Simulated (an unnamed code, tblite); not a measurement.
Oligo(furan), dithiol: gap (eV) at several levels, gas phase, relaxed structures; the unnamed code, xTB through tblite. The structures are stationary points that may keep the symmetry of their start.

```tsv
species	state	geometry	GFN1-xTB	GFN2-xTB	PBE-D4/def2-TZVP	r2SCAN-D4/def2-TZVP	PBE0-D4/def2-SVP
Sc1ccc(-c2ccc(-c3ccc(S)o3)o2)o1	singlet	PBE-D4/def2-SVP	2.33	2.32	2.27	2.42	3.83
Sc1ccc(-c2ccc(-c3ccc(-c4ccc(S)o4)o3)o2)o1	singlet	PBE-D4/def2-SVP	2.09	2.12	2.01	2.14	3.48
Sc1ccc(-c2ccc(-c3ccc(-c4ccc(-c5ccc(-c6ccc(S)o6)o5)o4)o3)o2)o1	singlet	PBE-D4/def2-SVP	1.79	1.83	1.68	1.79	3.04
```

Question: Estimate the column for PBE0-D4/def2-TZVP.

Answer: Sc1ccc(-c2ccc(-c3ccc(S)o3)o2)o1 3.73; Sc1ccc(-c2ccc(-c3ccc(-c4ccc(S)o4)o3)o2)o1 3.40; Sc1ccc(-c2ccc(-c3ccc(-c4ccc(-c5ccc(-c6ccc(S)o6)o5)o4)o3)o2)o1 2.97.

Over the 3 species that have every level, the mean is 2.07 at GFN1-xTB, 2.09 at GFN2-xTB, 1.99 at PBE-D4/def2-TZVP, 2.12 at r2SCAN-D4/def2-TZVP, 3.45 at PBE0-D4/def2-SVP, 3.37 at PBE0-D4/def2-TZVP. Orbital gaps grow with the share of exact exchange and aren't one observable across functionals.
